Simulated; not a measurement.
Ionisation ladder of californium, from Cf XLV to Cf LXVI. Each ion is in the ground configuration listed by NIST, and IE = E(next ion) - E(this ion). All-electron calculation, non-relativistic Kohn-Sham, LDA (Slater exchange, Perdew-Wang correlation), spin-unpolarised, spherical densities, point nucleus; relativity is left out, which matters for an element this heavy. Program: a radial shooting solver on a logarithmic mesh with Libxc functionals.

species	configuration	IE, Delta-SCF (eV)	-e(HOMO) (eV)	HOMO	<r> HOMO (bohr)	IE, NIST (eV)	kind	error (eV)
Cf XLV	[Kr] 4d10 4f8	2230.8	2191.5	4f	0.283	2130	theory	+100.8
Cf XLVI	[Kr] 4d10 4f7	2310.0	2270.2	4f	0.281	2220	theory	+90.0
Cf XLVII	[Kr] 4d10 4f6	2390.1	2349.9	4f	0.279	2320	theory	+70.1
Cf XLVIII	[Kr] 4d10 4f5	2471.3	2430.6	4f	0.276	2410	theory	+61.3
Cf XLIX	[Kr] 4d10 4f4	2553.5	2512.2	4f	0.274	2490	theory	+63.5
Cf L	[Kr] 4d10 4f3	2636.6	2594.9	4f	0.272	2580	theory	+56.6
Cf LI	[Kr] 4d10 4f2	2720.7	2678.5	4f	0.270	2670	theory	+50.7
Cf LII	[Kr] 4d10 4f1	2805.7	2763.0	4f	0.268	2750	theory	+55.7
Cf LIII	[Kr] 4d10	3199.7	3160.9	4d	0.294	3186	theory	+13.7
Cf LIV	[Kr] 4d9	3277.8	3238.7	4d	0.293	3261	theory	+16.8
Cf LV	[Kr] 4d8	3356.5	3317.1	4d	0.291	3340	theory	+16.5
Cf LVI	[Kr] 4d7	3435.6	3396.0	4d	0.290	3424	theory	+11.6
Cf LVII	[Kr] 4d6	3515.4	3475.4	4d	0.288	3503	theory	+12.4
Cf LVIII	[Kr] 4d5	3595.6	3555.4	4d	0.287	3581	theory	+14.6
Cf LIX	[Kr] 4d4	3676.4	3635.9	4d	0.286	3747	theory	-70.6
Cf LX	[Kr] 4d3	3757.7	3717.0	4d	0.284	3828	theory	-70.3
Cf LXI	[Kr] 4d2	3839.5	3798.5	4d	0.283	3915	theory	-75.5
Cf LXII	[Kr] 4d1	3921.8	3880.6	4d	0.281	3998	theory	-76.2
Cf LXIII	[Kr]	4230.7	4191.3	4p	0.295	4329	theory	-98.3
Cf LXIV	[Ar] 3d10 4s2 4p5	4309.6	4270.1	4p	0.293	4407	theory	-97.4
Cf LXV	[Ar] 3d10 4s2 4p4	4388.7	4349.1	4p	0.292	4494	theory	-105.3
Cf LXVI	[Ar] 3d10 4s2 4p3	4467.9	4428.3	4p	0.291	4570	theory	-102.1

Reference values: NIST Atomic Spectra Database (exp. = measured, semi-emp. = semi-empirical, theory = theoretical value adopted there). The ionisation energy per charge of the ion left behind rises most, in proportion, at Cf LIII ([Kr] 4d10), from 53.956 to 60.373 eV. Relativity is left out here, which matters for elements this heavy. Spin polarisation and multiplet splitting are left out, so open shells lie too high by an amount that depends on their filling.

Beside tabulated values, note that spin-unpolarised runs miss the spin-polarisation part of the exchange energy of open shells.

Run times: 23 timed runs behind this needed 0.07 to 0.09 s of wall time each (median 0.08 s), on one thread (processor not recorded).
